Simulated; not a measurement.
Results of a calculation; reference values are marked as such.
Neutral livermorium, configuration [Rn] 5f14 6d10 7s2 7p4 (a chosen configuration; the ground configuration is not known).

Code: a radial shooting solver on a logarithmic mesh with Libxc functionals. Model: Dirac Kohn-Sham, PBE, spin-unpolarised, spherical densities, finite nucleus; open shells are shared between the two j in proportion to 2j + 1; Fermi nuclear charge, rms radius 6.12 fm (estimated from 0.836 A^(1/3) + 0.57 fm).

Energy parts (hartree):
| part | energy |
|---|---|
| total | -52239.2543 |
| kinetic | 77911.0163 |
| electron-nucleus | -147737.4839 |
| Hartree | 18344.1370 |
| exchange-correlation | -756.9237 |

Orbitals (lengths in bohr, moments of r in powers of bohr; r(max) is where P^2 peaks):
| orbital | occ. | eigenvalue (hartree) | <r^2> | <r> | r(max) | <1/r> |
|---|---|---|---|---|---|---|
| 1s1/2 | 2 | -7753.391 | 0.0001238 | 0.009155 | 0.004763 | 204.4 |
| 2s1/2 | 2 | -1604.094 | 0.001744 | 0.03748 | 0.03223 | 55.60 |
| 2p1/2 | 2 | -1570.021 | 0.001095 | 0.02864 | 0.02033 | 57.02 |
| 2p3/2 | 4 | -1080.577 | 0.002242 | 0.04281 | 0.03314 | 30.00 |
| 3s1/2 | 2 | -433.6633 | 0.01164 | 0.1000 | 0.09351 | 19.22 |
| 3p1/2 | 2 | -415.5540 | 0.01005 | 0.09192 | 0.08446 | 19.46 |
| 3p3/2 | 4 | -296.4654 | 0.01603 | 0.1172 | 0.1091 | 12.29 |
| 3d3/2 | 4 | -266.7197 | 0.01168 | 0.09964 | 0.08220 | 12.19 |
| 3d5/2 | 6 | -247.3722 | 0.01317 | 0.1063 | 0.08808 | 11.21 |
| 4s1/2 | 2 | -126.3418 | 0.05236 | 0.2148 | 0.2075 | 8.117 |
| 4p1/2 | 2 | -117.1336 | 0.05034 | 0.2096 | 0.2012 | 8.097 |
| 4p3/2 | 4 | -82.79760 | 0.07410 | 0.2552 | 0.2460 | 5.671 |
| 4d3/2 | 4 | -68.20529 | 0.06986 | 0.2462 | 0.2320 | 5.504 |
| 4d5/2 | 6 | -62.89531 | 0.07645 | 0.2579 | 0.2431 | 5.154 |
| 4f5/2 | 6 | -43.80256 | 0.06462 | 0.2368 | 0.1977 | 4.946 |
| 4f7/2 | 8 | -42.22197 | 0.06749 | 0.2423 | 0.2024 | 4.816 |
| 5s1/2 | 2 | -34.15167 | 0.2000 | 0.4225 | 0.4117 | 3.751 |
| 5p1/2 | 2 | -29.90558 | 0.2053 | 0.4271 | 0.4135 | 3.667 |
| 5p3/2 | 4 | -19.82036 | 0.2973 | 0.5146 | 0.4963 | 2.730 |
| 5d3/2 | 4 | -13.56632 | 0.3298 | 0.5396 | 0.5098 | 2.532 |
| 5d5/2 | 6 | -12.17781 | 0.3608 | 0.5646 | 0.5322 | 2.387 |
| 6s1/2 | 2 | -6.91971 | 0.7943 | 0.8447 | 0.8033 | 1.701 |
| 6p1/2 | 2 | -5.29701 | 0.8860 | 0.8906 | 0.8357 | 1.598 |
| 5f5/2 | 6 | -4.71190 | 0.4654 | 0.6346 | 0.5619 | 2.045 |
| 5f7/2 | 8 | -4.39855 | 0.4874 | 0.6494 | 0.5736 | 1.991 |
| 6p3/2 | 4 | -2.99417 | 1.372 | 1.108 | 1.023 | 1.197 |
| 6d3/2 | 4 | -1.06913 | 2.105 | 1.360 | 1.182 | 0.9594 |
| 6d5/2 | 6 | -0.86449 | 2.411 | 1.454 | 1.249 | 0.8916 |
| 7s1/2 | 2 | -0.77080 | 4.357 | 1.971 | 1.748 | 0.6649 |
| 7p1/2 | 1.33333 | -0.38495 | 6.239 | 2.342 | 1.982 | 0.5541 |
| 7p3/2 | 2.66667 | -0.14889 | 13.05 | 3.361 | 2.714 | 0.3749 |

The highest occupied level is 7p3/2 at -4.052 eV. The density falls to 0.001 e/bohr^3 at r = 4.94 bohr.

Time and hardware: the run behind this took 0.19 s of wall time on one thread (processor not recorded).
